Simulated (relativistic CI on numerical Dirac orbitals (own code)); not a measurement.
Radial Dirac CI calculation of Rb7+.

Command:

```sh
python run_levels.py task.json out
```

Input:

```
atom Rb  Z=37  charge=7  electrons=30
nucleus A=85  rms_radius_fm=4.2036
hamiltonian dirac-coulomb  breit=on  qed=on  c_scale=0.4
orbitals kli  potential=per-configuration
slater_scale 1
correlation none
mixing on
grid step=0.0125 r_max=18.6
scf mixing=0.4 start=green max_iterations=79 tolerance=2e-08 node_fill=0.05
configurations
  [Ar] 3d10 4s2
  [Ar] 3d10 4s 4p
end
```

Output:

```
SCF 1: [Ar] 3d10 4s2
 iter      energy (Ha)   residual   last orbital (Ha)
    1     -3194.425428   4.23e+00     -9.65672
    2     -3241.254837   1.87e+00     -7.11260
    3     -3250.615638   2.24e-01     -5.50240
    4     -3251.029531   2.07e-01     -5.57328
    5     -3251.133556   3.40e-02     -5.36742
    6     -3251.134690   2.15e-03     -5.34906
    7     -3251.134836   1.47e-03     -5.34549
    8     -3251.134951   6.41e-05     -5.34616
    9     -3251.134957   2.12e-05     -5.34620
   10     -3251.134956   1.19e-06     -5.34619
   11     -3251.134956   9.77e-08     -5.34618
   12     -3251.134956   2.83e-10     -5.34618
SCF 2: [Ar] 3d10 4s 4p
 iter      energy (Ha)   residual   last orbital (Ha)
    1     -3193.442044   4.22e+00     -7.49960
    2     -3240.222689   1.86e+00     -5.45204
    3     -3249.585287   2.16e-01     -4.24781
    4     -3249.978312   1.95e-01     -4.28977
    5     -3250.068970   3.07e-02     -4.14542
    6     -3250.069984   1.20e-03     -4.13405
    7     -3250.070045   1.31e-03     -4.13085
    8     -3250.070139   2.03e-05     -4.13125
    9     -3250.070141   1.21e-05     -4.13126
   10     -3250.070141   6.67e-07     -4.13125
   11     -3250.070141   1.14e-07     -4.13125
   12     -3250.070141   1.84e-10     -4.13125
orbital energies (Ha): 2p1/2 -85.9858  2p3/2 -67.7394  3s -18.3453  3p1/2 -15.2219  3p3/2 -12.3648  3d3/2 -7.9106  3d5/2 -7.5695  4s -5.3462
configuration averages (Ha): Dirac-Coulomb, Breit, QED
  4s2                          -3251.134956   11.155571    3.657004
  4s 4p                        -3250.070141   11.154360    3.650082
levels: no., configuration, term, J, E (cm-1), weight
   1 4s2                    1S   0                0.0  1.00
   2 4s 4p                  3P*  0           151959.8  1.00
   3 4s 4p                  3P*  1           168110.0  0.88
   4 4s 4p                  3P*  2           246634.9  1.00
   5 4s 4p                  1P*  1           297832.9  0.88
lowest total energy -3236.322382 Ha
end: converged
```

Against the reference input this run has: speed of light × 0.4. The reference run ends at -2963.667337 Ha with Breit and QED terms. The iteration limit was 79 against 150. With a changed speed of light or nuclear radius the levels are not those of the real ion, and the QED model is not rescaled. This setting is bad on purpose; its numbers may not be properties of the ion.
